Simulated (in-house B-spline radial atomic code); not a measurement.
# Mc⁺: [Ne] 3s1 3p6 3d10 4s2 4p6 4d10 4f14 5s2 5p6 5d10 5f14 6s2 6p6 6d10 7s2 7p3 (with a hole in an inner shell)

All numbers are computed (Dirac-Kohn-Sham PBE, spherical fractional occupations; Fermi nucleus of rms radius 6.10357 fm) with an all-electron radial atomic-structure program (B-spline basis), not measured.

Effective charges: Z_r = [3n² - l(l+1)]/(2<r>) from the radius, Z_e = n√(-2ε) from the energy, and Slater's rules. Values are occupation-weighted means over j. An effective charge above Z reflects the relativistic contraction of the inner shells.

```tsv
shell	electrons	ε (eV)	<r> (bohr)	Z_r	Z_e	Slater
1s	2	-206150	0.009319	160.97	123.09	114.70
2s	2	-42598	0.03815	157.28	111.91	110.85
2p	6	-33222	0.03856	129.67	98.83	110.85
3s	1	-11574	0.1015	133.07	87.50	104.10
3p	6	-9027.8	0.1098	113.84	77.28	104.10
3d	10	-6905.4	0.1043	100.65	67.59	94.85
4s	2	-3385.3	0.2172	110.52	63.10	88.10
4p	6	-2542.4	0.2417	95.16	54.68	88.10
4d	10	-1771.1	0.2541	82.65	45.64	76.85
4f	14	-1182.9	0.2398	75.06	37.30	65.45
5s	2	-920.33	0.4266	87.89	41.12	58.35
5p	6	-631.32	0.4884	74.73	34.06	58.35
5d	10	-353.98	0.5559	62.06	25.50	44.85
6s	2	-192.5	0.8533	63.29	22.57	26.35
5f	14	-133.7	0.6411	49.14	15.67	33.45
6p	6	-109.16	1.041	50.90	17.00	26.35
6d	10	-34.007	1.411	36.15	9.49	12.85
7s	2	-28.201	1.968	37.35	10.08	7.30
7p	3	-12.965	2.798	25.91	6.83	7.30
```

The least bound orbital is 7p3/2 at -10.63 eV, and it is also the most diffuse (<r> = 3.051 bohr). The part-filled 3s shell lies below the filled 7s shell in orbital energy.

Spin-orbit splittings of the orbital energies (j = l + 1/2 above j = l - 1/2 when positive): 2p 12670 eV, 3p 3094 eV, 3d 511.2 eV, 4p 896.7 eV, 4d 141.3 eV, 4f 42.81 eV, 5p 263.6 eV, 5d 36.99 eV, 5f 8.51 eV, 6p 60.1 eV, 6d 5.509 eV, 7p 6.999 eV.

Run time: the calculation behind this took 1.9 s of wall time on one thread (processor not recorded).
